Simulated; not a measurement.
Values are calculated unless marked as measured or tabulated.
Q: Ionisation of the berkelium ion Bk+, [Rn] 5f9 7s1, to Bk2+, [Rn] 5f9, under several functionals. Scalar-relativistic Kohn-Sham, spin-polarised, spherical densities, finite nucleus; open shells are filled with parallel spins first (spin-orbit coupling, left out, can overturn this in heavy ions); a radial shooting solver on a logarithmic mesh with Libxc functionals. Known Delta-SCF values: Wu-Cohen GGA 12.434 eV; SOGGA 12.343 eV. What does PBEsol give, and what is its highest occupied eigenvalue?

A: 12.434 eV by Delta-SCF; the 5f eigenvalue is -8.446 eV. NIST: 11.9 eV (semi-empirical).

Time and hardware: 10 timed runs behind this took 0.4 to 0.5 s of wall time each (median 0.46 s), on one thread (processor not recorded).
